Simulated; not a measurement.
At I, configuration [Hg] 6p5 (the NIST ground configuration).

Method: Dirac Kohn-Sham, PBE, spin-unpolarised, spherical densities, point nucleus; open shells are shared between the two j in proportion to 2j + 1; computed with a radial shooting solver on a logarithmic mesh with Libxc functionals.

Energy parts (hartree):
part                       energy
total                 -22927.6383
kinetic                27081.8765
electron-nucleus      -58353.1563
Hartree                 8759.3490
exchange-correlation    -415.7076

Orbitals (lengths in bohr, moments of r in powers of bohr):
orbital,occ.,eigenvalue (hartree),<1/r>,small-component weight
1s1/2,2,-3519.051,107.4,1.06e-01
2s1/2,2,-637.3312,26.72,2.47e-02
2p1/2,2,-612.7668,26.64,2.48e-02
2p3/2,4,-517.1904,20.80,2.15e-02
3s1/2,2,-155.4675,9.780,8.35e-03
3p1/2,2,-144.3718,9.682,8.30e-03
3p3/2,4,-122.8250,8.149,7.36e-03
3d3/2,4,-104.8220,8.051,7.25e-03
3d5/2,6,-100.2930,7.719,7.00e-03
4s1/2,2,-36.60832,4.167,2.92e-03
4p1/2,2,-31.74465,4.054,2.82e-03
4p3/2,4,-26.36396,3.526,2.46e-03
4d3/2,4,-18.49872,3.334,2.26e-03
4d5/2,6,-17.49577,3.218,2.17e-03
4f5/2,6,-7.24771,2.905,1.81e-03
4f7/2,8,-7.00909,2.861,1.78e-03
5s1/2,2,-6.82497,1.770,8.35e-04
5p1/2,2,-5.08965,1.651,7.46e-04
5p3/2,4,-3.99427,1.458,6.29e-04
5d3/2,4,-1.53245,1.196,4.41e-04
5d5/2,6,-1.38870,1.153,4.15e-04
6s1/2,2,-0.70694,0.6644,1.50e-04
6p1/2,1.66667,-0.32533,0.5430,9.93e-05
6p3/2,3.33333,-0.21647,0.4624,7.24e-05

The highest occupied level is 6p3/2 at -5.891 eV. Summed over all electrons, <r^2> = 76.71 bohr^2, which gives a Langevin (diamagnetic) susceptibility term of -60.8 x 10^-6 cm^3/mol.

Time and hardware: the run behind this took 0.17 s of wall time on one thread (processor not recorded).
